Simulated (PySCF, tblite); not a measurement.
Isomers of C6H7NSi. Computed with GFN2-xTB (tblite): harmonic, unscaled wavenumbers at the GFN2-xTB geometry, gas phase. Errors from tens to a few hundred cm⁻¹ against measured bands are possible. Modes of hydrogen on silicon can be 10 to 20 % off. One conformer each.

Electronic energies: PBE0/pcSseg-1 single points on the GFN2-xTB geometries (PySCF, gas phase).

```tsv
SMILES	electronic energy, lowest = 0 (kJ/mol)
C#C[SiH2]CC(=C)C#N	24.0
N#CCC#C[SiH]1CC1	57.6
C#C[Si@H]1C[C@H](C#N)C1	0.0
```

Q: How do GFN2-xTB zero-point energies change the relative energies?

A: 
| SMILES | ZPE (kJ/mol) | of it from modes above 1550 cm⁻¹ | electronic (kJ/mol) | with ZPE, lowest = 0 (kJ/mol) | lowest mode (cm⁻¹) | rings |
| --- | --- | --- | --- | --- | --- | --- |
| C#C[Si@H]1C[C@H](C#N)C1 | 280.9 | 150.9 | 0.0 | 0.0 | 27 | 1 |
| C#C[SiH2]CC(=C)C#N | 268.9 | 157.4 | 24.0 | 12.0 | 25 | 0 |
| N#CCC#C[SiH]1CC1 | 279.2 | 150.9 | 57.6 | 56.0 | 3i | 1 |

The zero-point energies span 12.0 kJ/mol, from `C#C[SiH2]CC(=C)C#N` to `C#C[Si@H]1C[C@H](C#N)C1`. Slightly imaginary modes are left out of the zero-point energy: `N#CCC#C[SiH]1CC1` 2.7i cm⁻¹. The order is unchanged.

Q: And how do the electronic energies of GFN2-xTB itself compare?

A: `C#C[Si@H]1C[C@H](C#N)C1` 0.0; `C#C[SiH2]CC(=C)C#N` 12.5; `N#CCC#C[SiH]1CC1` 68.6 kJ/mol, lowest = 0. Against the energies above, taken from the same isomer `C#C[Si@H]1C[C@H](C#N)C1`, the largest difference is 11.5 kJ/mol.

Wall-clock times with 15 atoms in the input, where recorded: PBE0/pcSseg-1 NMR shielding in PySCF (3 runs), 25 to 45 s each. They ran on one thread of Arm Neoverse N1 or Arm Neoverse V2 (where recorded). Some hosts were shared with other jobs.
